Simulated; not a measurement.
`[GeH3][CH]1N[SiH2]1`. Total charge 0; spin multiplicity 1.

Z-matrix (Å, degrees):
```
Ge
C 1 1.945
H 1 1.541 2 109.8
H 1 1.541 2 110.9 3 120.4
H 1 1.538 2 108.9 3 -119.7
N 2 1.507 1 114.6 3 170.6
Si 2 1.830 1 125.2 3 99.4
H 2 1.092 1 114.6 3 -51.7
H 6 1.010 2 115.1 1 124.0
H 7 1.480 2 117.9 1 -151.6
H 7 1.477 2 123.9 1 2.8
```

(1) List the harmonic frequencies (cm⁻¹, unscaled) at PBE0-D4/def2-TZVP. (An estimate is asked.)

(2) Is this a minimum?

(3) Give the ideal-gas thermochemistry at 298.15 K and 1 bar (rigid rotor, harmonic oscillator; point group C1, symmetry number 1).

(4) And at 400, 500, 600, 800 and 1000 K?

## Answers

(1) Computed: 118, 145, 206, 439, 480, 551, 566, 652, 671, 712, 728, 807, 835, 876, 885, 930, 969, 1057, 1096, 1283, 2133, 2138, 2155, 2249, 2273, 3093, 3595.

(2) Yes, all 27 modes are real.

(3) Zero-point energy 189.3 kJ/mol; H(298) − E = 208.8 kJ/mol; entropy 336.4 J/(mol·K), of which translation 169.9, rotation 112.5, vibration 54.0; G(298) − E = 108.5 kJ/mol.

(4) 
```json
{"T (K)": "400", "H − E (kJ/mol)": "221.2", "S (J/mol/K)": "372.0", "G − E (kJ/mol)": "72.4"}
{"T (K)": "500", "H − E (kJ/mol)": "235.7", "S (J/mol/K)": "404.2", "G − E (kJ/mol)": "33.6"}
{"T (K)": "600", "H − E (kJ/mol)": "251.8", "S (J/mol/K)": "433.6", "G − E (kJ/mol)": "-8.3"}
{"T (K)": "800", "H − E (kJ/mol)": "288.0", "S (J/mol/K)": "485.5", "G − E (kJ/mol)": "-100.4"}
{"T (K)": "1000", "H − E (kJ/mol)": "327.9", "S (J/mol/K)": "529.9", "G − E (kJ/mol)": "-202.0"}
```

Wall-clock times of runs on this molecule (11 atoms): PBE0-D4/def2-TZVP relaxation, 27 s; PBE0-D4/def2-TZVP vibrational analysis, 2.2 min. They ran on 4 threads of Arm Neoverse V2. The hosts were shared, so the times are rough. The program was a development build.
